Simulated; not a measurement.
Calculated with an electronic-structure code (gas phase, PBE0-D4/def2-TZVP geometries, no zero-point term in ΔE). CCSD(T)/CBS adds triple-zeta CCSD(T) − MP2 to the extrapolated MP2 energy (def2 sets, frozen cores). DFT in def2-TZVPP. HSE06 is defined as in plane-wave codes. For Ga outer-core shells are correlated without core-valence functions, which leaves a few kJ/mol of doubt a bond. Scalar relativity is left out up to krypton. One conformer a species, not always the lowest.

Consider the formal exchange of groups at the Si–Al bond: `C[NH][AlH][SiH3]` + `[Cl][GaH][Cl]` → `[SiH3][Ga]([Cl])[Cl]` + `C[NH][AlH2]`.

`C[NH][AlH][SiH3]`:

Cartesian coordinates in Å:
```
C 0.163 -1.166 -1.520
N 0.846 -1.190 -0.245
Al 0.683 -0.107 1.145
Si -0.907 1.755 1.016
H 0.856 -1.042 -2.360
H -0.416 -2.080 -1.699
H -0.537 -0.328 -1.551
H 1.502 -1.956 -0.186
H 1.601 -0.433 2.399
H -1.630 1.822 -0.287
H -0.221 3.067 1.203
H -1.942 1.659 2.086
```

`[Cl][GaH][Cl]`:

Z-matrix (Å, degrees):
```
Ga
Cl 1 2.128
Cl 1 2.128 2 115.1
H 1 1.545 2 122.4 3 180.0
```

`[SiH3][Ga]([Cl])[Cl]`:

Cartesian coordinates in Å:
```
Si 0.222 -0.136 1.127
Ga -0.234 0.168 -1.205
Cl -0.598 -1.478 -2.527
Cl -0.323 2.074 -2.177
H -0.955 -0.791 1.751
H 0.477 1.177 1.769
H 1.411 -1.014 1.263
```

`C[NH][AlH2]`:

```xyz
9

C     0.375   -1.170   -0.350
N     0.507    0.190    0.127
Al   -0.760    1.397    0.379
H     0.720   -1.905    0.386
H     0.933   -1.342   -1.278
H    -0.675   -1.389   -0.558
H     1.467    0.428    0.327
H    -0.318    2.819    0.917
H    -2.250    0.971    0.051
```

```tsv
level	ΔE (kJ/mol)	difference from CCSD(T)/CBS
r2SCANh-D4	-19.2	2.3
r2SCAN0-D4	-19.2	2.3
BHLYP-D4	-25.1	-3.6
ωB97X-V	-19.1	2.4
B2PLYP	-23.6	-2.1
PBE-QIDH	-18.7	2.8
PBE	-17.5	4.0
revPBE	-18.4	3.1
BLYP	-25.3	-3.8
PBE0	-17.2	4.3
r2SCAN0	-19.2	2.3
HSE06	-17.2	4.3
BHLYP	-23.4	-1.9
RPA@PBE/def2-TZVPP	-20.5	1.0
CCSD(T)/def2-TZVPP	-19.5	2.0
HF/def2-QZVPP	-21.8	-0.3
CCSD(T)/CBS	-21.5	0
```

Largest T1 diagnostic among the species: 0.013.

Leaving LDA and LC-ωPBE aside and taking each functional with its dispersion term where it has one, the values, not all of them listed here, spread over 8.7 kJ/mol, from BLYP-D4 to PBE0-D4. LDA lies +3.1 kJ/mol from PBE without D4.

CCSD(T)/CBS has its own doubt, a few kJ/mol and more with outer-core shells, so smaller differences from it don't rank the levels.

Wall times of runs on species here (4 to 12 atoms): BLYP-D4/def2-TZVPP single point (4 runs), 1.6 to 2.6 s each on 2 to 4 threads; BHLYP-D4/def2-TZVPP single point (4 runs), 2.3 to 5.5 s each on 2 to 4 threads; r2SCANh-D4/def2-TZVPP single point (4 runs), 4.2 to 8.1 s each on 2 to 4 threads; CCSD(T)/def2-QZVPP single point, 13 s on one NVIDIA H100 GPU, with 2 threads; PBE0-D4/def2-TZVP relaxation (4 runs), 11 to 68 s each on 2 to 4 threads, plus one NVIDIA H100 GPU for one of the runs; PBE0-D4/def2-TZVP vibrational analysis (4 runs), 37 s to 2.3 min each on 2 to 4 threads, plus one NVIDIA H100 GPU for one of the runs. They ran on AMD EPYC 7R13 or Intel Xeon Platinum 8375C (where recorded). Some hosts and some GPUs were shared with other jobs. The program was a development build.
